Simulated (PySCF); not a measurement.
**Cm⁷⁸⁺: ionisation energy**

Cm⁷⁸⁺ [Ar] (1S) → Cm⁷⁹⁺ [Ne] 3s2 3p5 (2P), as a difference of total energies. Computed with PySCF 2.14 in an even-tempered Gaussian basis (16 s from 28 bohr⁻², ratio 2.5; 13 p from 37 bohr⁻², ratio 2.5; 4 d from 140 bohr⁻², ratio 2.7; 4 f from 220 bohr⁻², ratio 2.7), with scalar relativity by spin-free X2C-1e. Correlated levels: outer shells: 1s2 frozen; virtual orbitals above 40 to 60 times the deepest correlated orbital energy dropped. The calculations carry no spin-orbit coupling.

```tsv
method	ionisation energy (eV)
UHF	11128.3
LDA	11127.3
PBE	11129.0
PBE0	11129.4
r2SCAN	11131.3
MN15	11136.0
TPSSh	11129.7
MP2 (outer shells)	11129.7
SCS-MP2 (outer shells)	11129.5
```

A first-order spin-orbit estimate (lowest level to lowest level, LS coupling) adds -368.8 eV.

Breit and QED terms and the two-electron picture change are absent.

For comparison: 10760 ± 120 eV (theoretical estimate listed by NIST; NIST Atomic Spectra Database, ionization energies).
